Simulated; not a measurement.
Species: the mercury ion Hg3+. Configuration: [Xe] 4f14 5d9 (the NIST ground configuration). Calculated with a radial shooting solver on a logarithmic mesh with Libxc functionals: scalar-relativistic Kohn-Sham, BLYP, spin-polarised, spherical densities, finite nucleus; open shells are filled with parallel spins first (spin-orbit coupling, left out, can overturn this in heavy ions); Fermi nuclear charge, rms radius 5.4648 fm.

Normalised radial functions P(r) = r R(r), r in bohr:

r          4f up    5d up  5d down
0.003204  0.0000   0.0002   0.0002
0.004307  0.0000   0.0005   0.0005
0.005791  0.0000   0.0010   0.0010
0.007785  0.0001   0.0022   0.0022
0.01047   0.0002   0.0048   0.0048
0.01407   0.0005   0.0102   0.0102
0.01892   0.0015   0.0210   0.0210
0.02544   0.0042   0.0418   0.0418
0.0342    0.0114   0.0788   0.0787
0.04598   0.0297   0.1375   0.1374
0.06182   0.0729   0.2162   0.2160
0.08312   0.1654   0.2920   0.2918
0.1117    0.3410   0.3100   0.3097
0.1502    0.6248   0.1975   0.1973
0.202     0.9926  -0.0673  -0.0674
0.2716    1.3338  -0.3660  -0.3657
0.3681    1.4812  -0.4541  -0.4536
0.4948    1.3268  -0.1659  -0.1653
0.6653    0.9513   0.3662   0.3665
0.8945    0.5336   0.8181   0.8171
1.203     0.2250   0.9434   0.9412
1.617     0.0675   0.7566   0.7557
2.174     0.0133   0.4442   0.4465
2.923     0.0015   0.1846   0.1879
3.929     0.0001   0.0490   0.0508
5.283     0.0000   0.0070   0.0074
7.103     0.0000   0.0004   0.0005

4f up: eigenvalue -130.29 eV, 0 radial nodes, <r> = 0.483 bohr, 90 % of the charge inside 0.772 bohr. 5d up: eigenvalue -42.668 eV, 2 radial nodes at r = 0.189, 0.547 bohr, <r> = 1.39 bohr, 90 % of the charge inside 2.10 bohr. 5d down: eigenvalue -41.979 eV, 2 radial nodes at r = 0.189, 0.546 bohr, <r> = 1.39 bohr, 90 % of the charge inside 2.11 bohr.

The run behind this needed 0.29 s (wall time) on one thread (processor not recorded).
